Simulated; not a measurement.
Reactions of BCl$_{2}$F, SMILES `FB(Cl)Cl`.

Computed with an electronic-structure code on PBE0-D4/def2-TZVP structures; ΔE is electronic, products minus reactants. CCSD(T)/CBS is the MP2 limit (def2-TZVPP, def2-QZVPP) plus CCSD(T) − MP2 in def2-TZVPP, frozen cores. This one scheme is used for every species. Functionals use def2-TZVPP. B3LYP here is the variant with VWN-RPA as its local correlation; programs differ in this. def2 core potentials past Kr. For Br, Cd, Ge, Sn outer-core shells are correlated without core-valence functions, which leaves a few kJ/mol of doubt a bond. Scalar relativity is left out up to krypton. Each species was taken in one conformer, which may not be the lowest.

```csv
reaction,CCSD(T)/CBS(def2) (eV)
`FB(Cl)Cl` + `[SiH3][CH2][AlH][Cl]` → `FB(Cl)C[SiH3]` + `[Cl][AlH][Cl]`,?
`FB(Cl)Cl` + `O[SiH2][SiH2]S` → `FB(S)Cl` + `O[SiH2][SiH2]Cl`,?
`FB(Cl)Cl` + `CC` → `CCB(F)Cl` + HCl,?
`FB(Cl)Cl` + `C[O][GeH2][C]#N` → `N#CB(F)Cl` + `C[O][GeH2][Cl]`,-0.07
`FB(Cl)Cl` + `FBOC[SiH3]` → `[SiH3]B(Cl)Cl` + `FBOCF`,1.92
`FB(Cl)Cl` + `FBr` → `ClB(Cl)Br` + F₂,3.78
`FB(Cl)Cl` + `CNCC(F)(F)F` → `FC(F)(F)B(Cl)Cl` + `CNCF`,1.99
`FB(Cl)Cl` + `C[CH2][Cd][CH3]` → `CCB(F)Cl` + `[CH3][Cd][Cl]`,-1.14
`FB(Cl)Cl` + `[Br][SnH3]` → `FB(Cl)Br` + `[Cl][SnH3]`,0.26
`FB(Cl)Cl` + `[CH3][GeH]([F])[N]=C=O` → `O=C=NB(F)Cl` + `[CH3][GeH]([F])[Cl]`,-0.48
```

**Question.** Fill in the missing values. (Best estimate.)

**Answer.** The calculation gave: `FB(Cl)Cl` + `[SiH3][CH2][AlH][Cl]` → `FB(Cl)C[SiH3]` + `[Cl][AlH][Cl]`: -1.00 eV; `FB(Cl)Cl` + `O[SiH2][SiH2]S` → `FB(S)Cl` + `O[SiH2][SiH2]Cl`: -0.24 eV; `FB(Cl)Cl` + `CC` → `CCB(F)Cl` + HCl: +0.68 eV.

Largest T1 diagnostic: 0.015, for `O=C=NB(F)Cl`.

Wall-clock times of runs on species here (2 to 13 atoms): PBE0-D4/def2-TZVPP single point (30 runs), 0.2 to 8.5 s each on 2 to 4 threads, plus one NVIDIA H100 GPU for one of the runs; PBE0-D4/def2-TZVP vibrational analysis (28 runs), 1.4 s to 5.2 min each on 2 to 4 threads, plus one NVIDIA H100 GPU for one of the runs. They ran on various AMD EPYC, Arm Neoverse and Intel Xeon processors (where recorded). Some hosts and some GPUs were shared with other jobs. The program was a development build.
